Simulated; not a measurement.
Reactions of CH8SSi2 (`[SiH3][SiH2]CS`).

Calculated with an electronic-structure code (gas phase, PBE0-D4/def2-TZVP geometries, no zero-point term in ΔE). CBS: MP2 limit from def2 TZ/QZ plus the TZ coupled-cluster correction, frozen cores. This one scheme is used for every species. DFT in def2-TZVPP. Elements past krypton have def2 core potentials. For Sb outer-core shells are correlated without core-valence functions, which leaves a few kJ/mol of doubt a bond. Each species was taken in one conformer, which may not be the lowest.

```csv
reaction,r2SCAN-D4 (eV)
`[SiH3][SiH2]CS` + H₂S → `[SiH3][SiH2]S` + CH₃SH,-0.65
`[SiH3][SiH2]CS` + `CCCCl` → `[SiH3][SiH2]CCl` + `CCCS`,0.12
`[SiH3][SiH2]CS` + `[NH2][AlH2]` → `[AlH2][NH]CS` + `[SiH3][SiH3]`,0.63
`[SiH3][SiH2]CS` + `C=CNCF` → `FCN[SiH2][SiH3]` + `C=CCS`,-0.45
`[SiH3][SiH2]CS` + `[NH2][SbH][SH]` → `[NH2][SbH][SiH3]` + `SC[SiH2]S`,-0.32
`[SiH3][SiH2]CS` + `C=COCCC` → `C=CO[SiH2][SiH3]` + `CCCCS`,-1.07
`[SiH3][SiH2]CS` + `CCC(C)(C)S` → `CC[SiH2]CS` + `CC(C)([SiH3])S`,-0.09
`[SiH3][SiH2]CS` + `NC(O)(F)F` → `OC(F)(F)N[SiH3]` + `[SiH3]CS`,-0.42
`[SiH3][SiH2]CS` → `C[SiH2][SiH2]S`,-1.24
`[SiH3][SiH2]CS` + `[SiH3]SS` → `[SiH3]SS[SiH3]` + `[SiH3]CS`,-0.58
```

**Question.** Give the CCSD(T)/CBS values in the same order. (An estimate is asked.)

**Answer.** The program gave: -0.62, 0.11, 0.67, -0.55, -0.34, -1.14, -0.11, -0.48, -1.20, -0.63 eV.

Largest T1 diagnostic: 0.014, for `[NH2][SbH][SiH3]`.

Wall-clock times of runs on species here (3 to 18 atoms): PBE0-D4/def2-TZVPP single point (28 runs), 0.25 to 7 s each on 2 to 4 threads, plus one NVIDIA H100 GPU for 4 of the runs; PBE0-D4/def2-TZVP vibrational analysis (17 runs), 2.9 s to 4.7 min each on 2 to 4 threads. They ran on various AMD EPYC, Arm Neoverse and Intel Xeon processors (where recorded). Some hosts and some GPUs were shared, so the times are rough. The program was a development build.
